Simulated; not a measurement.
A nudged elastic band was laid between two geometries of CH$_{4}$ClFSi (8 atoms, charge 0, multiplicity 1).

Computed with an electronic-structure code, RKS PBE-D4/def2-SVP.

```
movable images  : 6
climbing image  : no
spring          : 5.0 eV/Å²
optimiser       : quadratic models (default)
start path      : through a guess of the saddle point
force threshold : 0.05 eV/Å
iteration limit : 60
end points      : relaxed
```

First end point:

```xyz
8
Properties=species:S:1:pos:R:3
Si 0.180 -0.047 0.397
H -0.277 -0.262 1.806
C 2.030 0.006 0.191
H 2.484 -0.948 0.525
H 2.295 0.166 -0.873
H 2.466 0.831 0.790
F -0.462 1.369 -0.113
Cl -0.612 -1.556 -0.784
```

Last end point:

```xyz
8
Properties=species:S:1:pos:R:3
Si -1.162 -0.038 0.124
H 1.518 0.068 1.660
C 2.148 0.060 0.748
H 2.073 -0.927 0.253
H 1.809 0.849 0.050
H 3.198 0.252 1.040
F -0.686 1.106 -0.966
Cl -0.795 -1.810 -0.970
```

**Question.** What changes between the two ends?

**Answer.** Bonds broken: Si1–H2, Si1–C3. Bonds formed: H2–C3. CH4ClFSi becomes CH4 + ClFSi.

**Question.** What energy profile does the band end with?

**Answer.** The forces met the threshold. The highest image is number 3 of 0 to 7, 301.4 kJ/mol above the first end and 172.7 kJ/mol above the last; the last end lies 128.7 kJ/mol above the first. Neighbouring images differ by up to 2.2 eV, so the band resolves the path poorly. No image climbed, so the highest image needn't sit at the top of the path. The orbitals stay closed-shell, which can raise the energy where a bond breaks towards radicals; this wasn't checked here.

| image | path coordinate (Å) | energy (kJ/mol) | Si1–H2 (Å) | Si1–C3 (Å) | H2–C3 (Å) |
| --- | --- | --- | --- | --- | --- |
| 0 | 0.00 | 0.0 | 1.50 | 1.86 | 2.83 |
| 1 | 0.61 | 2.9 | 1.49 | 1.86 | 2.76 |
| 2 | 1.21 | 84.4 | 1.47 | 1.85 | 2.27 |
| 3 | 1.82 | 301.4 | 1.49 | 2.06 | 1.73 |
| 4 | 2.43 | 202.7 | 1.75 | 2.45 | 1.24 |
| 5 | 3.03 | 133.9 | 2.28 | 3.01 | 1.12 |
| 6 | 3.64 | 129.2 | 2.77 | 3.32 | 1.11 |
| 7 | 4.25 | 128.7 | 3.09 | 3.37 | 1.11 |

**Question.** What is the geometry of the highest image?

**Answer.** 
```xyz
8
Properties=species:S:1:pos:R:3
Si -0.175 -0.016 0.408
H 0.690 0.049 1.613
C 1.888 -0.038 0.368
H 2.240 -1.085 0.325
H 1.944 0.494 -0.596
H 2.499 0.529 1.113
F -0.462 1.311 -0.518
Cl -0.520 -1.685 -0.775
```

The run took 73 s on 2 threads of Arm Neoverse V2, with other jobs on the host, peak memory 0.12 GiB.
